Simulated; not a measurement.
Which is lower?

Two relaxed structures of CH$_{4}$BOSi (charge -1), singlet (PBE0-D4/def2-TZVPD; forces vanish, vibrations not checked).

A:

| atom | x (Å) | y (Å) | z (Å) |
| --- | --- | --- | --- |
| B1 | -0.5420 | 0.5120 | 0.2896 |
| C2 | 0.6570 | 0.7750 | 1.0027 |
| O3 | 1.6681 | 0.9692 | 1.5835 |
| Si4 | -0.4227 | -1.0759 | -0.8387 |
| H5 | -1.4988 | 1.2290 | 0.4099 |
| H6 | -0.6439 | -0.8940 | -2.3276 |
| H7 | 0.9194 | -1.7548 | -0.7730 |
| H8 | -1.3937 | -2.2069 | -0.5612 |

B:

```xyz
8
angstrom
B -0.3852 0.9005 -0.2069
C 0.4956 0.4928 0.8979
O 1.1898 0.1443 1.7579
Si -0.3977 -1.1028 -0.9913
H -1.4916 1.1931 0.1780
H 0.1720 1.6379 -0.9838
H 1.1120 -1.3914 -0.9567
H -0.6948 -1.8745 0.3049
```

Program: an electronic-structure code. Basis: def2-TZVPPD. Cores are frozen in the correlated methods. B3LYP uses VWN-RPA correlation.

Q: Which structure is lower at CCSD(T), and by how much? (An estimate is asked for; the value comes from the calculation.)

A: By the calculation: A, by 11.49 kcal/mol (electronic energy, against the other). By their contacts, A is CH₄BOSi ([O][C][BH][SiH3]), total charge -1 and B is CH₄BOSi ([O][C][BH2][SiH2]), total charge -1.

All methods give the same order:

```json
{"method": "PBE-D4", "E(B) − E(A) (kcal/mol)": "7.58"}
{"method": "r2SCAN-D4", "E(B) − E(A) (kcal/mol)": "9.84"}
{"method": "PBE0-D4", "E(B) − E(A) (kcal/mol)": "9.91"}
{"method": "B3LYP-D4", "E(B) − E(A) (kcal/mol)": "10.57"}
{"method": "wB97M-V", "E(B) − E(A) (kcal/mol)": "11.36"}
{"method": "HF", "E(B) − E(A) (kcal/mol)": "17.50"}
{"method": "MP2", "E(B) − E(A) (kcal/mol)": "11.86"}
{"method": "CCSD", "E(B) − E(A) (kcal/mol)": "12.77"}
{"method": "CCSD(T)", "E(B) − E(A) (kcal/mol)": "11.49"}
```

No T1 diagnostic of these runs exceeds 0.019.

Labels in which every atom is bracketed show which atoms are joined, not bond orders.

For scale, one of the runs: CCSD(T)/def2-TZVPPD, 230 basis functions, launched by `dft run in.yaml --threads 2 --pin off --events-out ev --progress --plain --max-ram 4352MiB`. The run took 2 min on 2 CPU threads of an Arm Neoverse V1 (shared host), with 3.8 GiB of host memory at its peak.
